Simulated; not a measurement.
Born–Oppenheimer molecular dynamics of C2H9FOSi2 (15 atoms, charge 0, multiplicity 1). It goes on from the last frame of an earlier run, with new velocities.

The calculation used RKS PBE0/STO-3G.

```json
{
 "ensemble": "NVT, Langevin thermostat",
 "time step": "0.5 fs",
 "steps asked": "250",
 "set temperature": "700 K",
 "friction": "0.005 /fs",
 "temperature schedule": "62 steps to 700 K, then 188 steps to 175 K",
 "seed": "527453"
}
```

First frame:

```xyz
15
Properties=species:S:1:pos:R:3
C -0.114 -0.623 1.979
Si 0.948 -0.738 0.444
O 0.524 -2.090 -0.599
Si 0.600 1.115 -0.834
C -1.147 1.215 -1.514
F -2.202 0.979 -0.623
H 0.052 -1.563 2.514
H -1.145 -0.600 1.656
H 0.093 0.201 2.604
H 2.314 -0.791 0.876
H 0.780 -2.879 -0.052
H 1.502 1.105 -1.978
H 0.826 2.255 -0.032
H -1.243 2.273 -1.889
H -1.232 0.577 -2.395
```

**Question.** How far do the bonds stretch over the last three quarters of this one trajectory? (Pairs bonded in most of those frames.)

**Answer.** 
```csv
bond,mean (Å),spread (Å),shortest,longest
C1–Si2,1.888,0.053,1.80,1.98
C1–H7,1.101,0.031,1.04,1.16
C1–H8,1.098,0.025,1.05,1.15
C1–H9,1.099,0.024,1.04,1.16
Si2–O3,1.741,0.063,1.62,1.84
Si2–Si4,2.267,0.050,2.17,2.35
Si2–H10,1.459,0.025,1.41,1.51
O3–H11,1.019,0.022,0.97,1.06
Si4–C5,1.917,0.063,1.81,2.00
Si4–H12,1.460,0.066,1.35,1.56
Si4–H13,1.448,0.020,1.40,1.51
C5–F6,1.410,0.018,1.38,1.45
C5–H14,1.119,0.052,1.03,1.21
C5–H15,1.115,0.020,1.08,1.16
```

Mean temperature of the second half: 432 K. The schedule's set-point averaged 350 K over the second half and the system 432 K, so it lags behind the ramp. A run of 0.12 ps of so small a system gives no equilibrium averages. Limits of this set-up: minimal basis.

Time of the run: 12 min on 1 thread of Arm Neoverse V1, with other jobs on the host, peak memory 0.1 GiB.
